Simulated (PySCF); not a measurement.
C4H10GeS.
Atom-mapped SMILES: `[CH3:1][S:2][GeH2:3][CH:4]1[CH2:5][CH2:6]1` (hydrogens: H7, H8, H9 on C1; H10, H11 on Ge3; H12 on C4; H13, H14 on C5; H15, H16 on C6)

Torsions of this conformer, `[CH3:1][S:2][GeH2:3][CH:4]1[CH2:5][CH2:6]1`: C1–S2–Ge3–C4 -57°, S2–Ge3–C4–C5 91°.

The closed-shell ground state was solved at several levels (PySCF, density fitting, gas phase). Geometry: PBE0-D3(BJ)/def2-SVP, one conformer, isolated molecule. The calculation is non-relativistic and has no spin–orbit coupling, an omission that weighs most on germanium.

| level | basis functions | total energy (Eh) | HOMO (eV) | LUMO (eV) | gap (eV) | dipole (D) |
| --- | --- | --- | --- | --- | --- | --- |
| PBE0/pcSseg-1 | 183 | -2632.7737 | -6.63 | 0.48 | 7.11 | 2.24 |
| HF/pcSseg-1 | 183 | -2629.8745 | -9.41 | 3.78 | 13.19 | 2.37 |

Task: Estimate the row for B3LYP/def2-SVPD, a basis of 225 functions; the other rows only guide the guess.

Result: Total energy -2633.2037 Eh, HOMO -6.39 eV, LUMO -0.08 eV, gap 6.31 eV, dipole 2.16 D.

Task: Over all these levels, which gives the widest orbital gap and which the narrowest?

Result: HF/pcSseg-1 (Hartree–Fock, all exact exchange) has the widest, 13.19 eV, and B3LYP/def2-SVPD (global hybrid, 20 % exact exchange) the narrowest, 6.31 eV. Functional and basis both differ between the two, so the spread mixes both effects. The HOMO need not be the same orbital at Hartree–Fock and at DFT levels.

Task: How far do the dipole and the HOMO energy spread over the levels?

Result: The dipole runs from 2.16 to 2.37 D (mean 2.26 D) and the HOMO from -9.41 to -6.39 eV.

Wall-clock times with 16 atoms in the input: HF/pcSseg-1 NMR shielding, 26 s; PBE0/pcSseg-1 NMR shielding, 63 s; TDDFT B3LYP/def2-SVPD, 3 min. They ran on one thread of Arm Neoverse N1. The times give a sense of scale, and aren't a controlled comparison. The hosts were shared, so the times are rough.
